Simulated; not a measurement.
`[GeH3][C]1=CC1` + NH₃ → `NC1=CC1` + GeH₄  (substitution at a C–Ge bond)

Gas-phase electronic energies from the program, PBE0-D4/def2-TZVP geometries. CCSD(T)/CBS is the MP2 limit (def2-TZVPP, def2-QZVPP) plus CCSD(T) − MP2 in def2-TZVPP, frozen cores. This one scheme is used for every species. Functionals use def2-TZVPP. B3LYP here is the variant with VWN-RPA as its local correlation; programs differ in this. For Ge outer-core shells are correlated without core-valence functions, which leaves a few kJ/mol of doubt a bond. Scalar relativity is left out up to krypton. Each species was taken in one conformer, which may not be the lowest.

```tsv
level	ΔE (kJ/mol)
r2SCAN-D4	28.6
PBE	22.2
r2SCAN	28.1
B3LYP	27.4
```

Q: What does CCSD(T)/CBS give? (Best estimate.)

A: Computed: +49.2 kJ/mol. The listed levels differ from it by -20.6, -27.0, -21.1, -21.8 kJ/mol.

Largest T1 diagnostic among the species: 0.012.

From PBE to PBE0 (25 % exact exchange), in def2-TZVPP and without D4, ΔE moves by +3.1 kJ/mol. In def2-TZVPP, CCSD(T) changes the Hartree–Fock value by +11.9 kJ/mol (the triples alone add +1.0 kJ/mol) and MP2 changes it by +14.6 kJ/mol.

CCSD(T)/CBS has its own doubt, a few kJ/mol and more with outer-core shells, so smaller differences from it don't rank the levels.

Wall times of runs on species here (4 to 10 atoms): PBE0-D4/def2-TZVPP single point (4 runs), 0.46 to 2.3 s each; PBE0-D4/def2-TZVP relaxation (4 runs), 2.4 to 53 s each; MP2/def2-QZVPP single point (2 runs), 17 to 18 s each; CCSD(T)/def2-TZVPP single point (4 runs), 1.6 to 99 s each. They ran on 2 to 4 threads of AMD EPYC 7R13 or Arm Neoverse V2 (where recorded). Some hosts were shared, and the program was a development build.
